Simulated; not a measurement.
All-electron atom: Np LII in [Kr] 4d6 (the NIST ground configuration).

Method: scalar-relativistic Kohn-Sham, LB94 model potential, spin-polarised, spherical densities, finite nucleus; open shells are filled with parallel spins first (spin-orbit coupling, left out, can overturn this in heavy ions); Fermi nuclear charge, rms radius 5.7436 fm; computed with a radial shooting solver on a logarithmic mesh with Libxc functionals.

Energy parts (hartree):
part                   energy
kinetic            32095.0687
electron-nucleus  -64061.4794
Hartree             5456.0221
(The LB94 potential has no energy functional, so no total or exchange-correlation energy is given.)

Orbitals (lengths in bohr, moments of r in powers of bohr; <r^-3> diverges for s and p1/2; r(max) is where P^2 peaks; r(90%) holds 90 % of the orbital's charge):
orbital	occ.	eigenvalue (hartree)	r(90%)	<r^-3>	r(max)
1s down	1	-4483.424	0.0249	-	0.007964
1s up	1	-4483.415	0.0249	-	0.007964
2s up	1	-920.6536	0.0880	-	0.04746
2s down	1	-920.5887	0.0879	-	0.04746
2p up	3	-779.2111	0.0860	50050	0.04066
2p down	3	-779.1613	0.0860	50070	0.04066
3s up	1	-303.0769	0.211	-	0.1339
3s down	1	-303.0174	0.211	-	0.1340
3p up	3	-263.6577	0.221	12490	0.1367
3p down	3	-263.6073	0.221	12460	0.1368
3d up	5	-230.6491	0.207	1376	0.1116
3d down	5	-230.5210	0.207	1374	0.1117
4s up	1	-137.4007	0.415	-	0.2870
4s down	1	-137.1024	0.415	-	0.2867
4p up	3	-123.2196	0.440	4057	0.3026
4p down	3	-122.8964	0.440	4074	0.3023
4d up	5	-110.2058	0.447	440.4	0.2979
4d down	1	-109.9061	0.447	443.3	0.2975

The highest occupied level is 4d down at -2990.7 eV. Spin moment in Bohr magnetons: 4. The electron density at the nucleus is 7.475e+06 e/bohr^3 (large components only). For comparison, the ionisation energy in NIST's Atomic Spectra Database is 2969 eV (theoretical). In exact Kohn-Sham theory the highest level is minus the ionisation energy; the functional's error, spin-orbit coupling or QED terms that a run lacks, the filling of open shells and the uncertainty of a tabulated value can all part the two. The spin density at the nucleus is -94.0 e/bohr^3 (1s 13.3, 2s -144.5, 3s 214.4, 4s -177.3).

Cost: the calculation behind this needed 0.36 s (wall time) on one thread (processor not recorded).
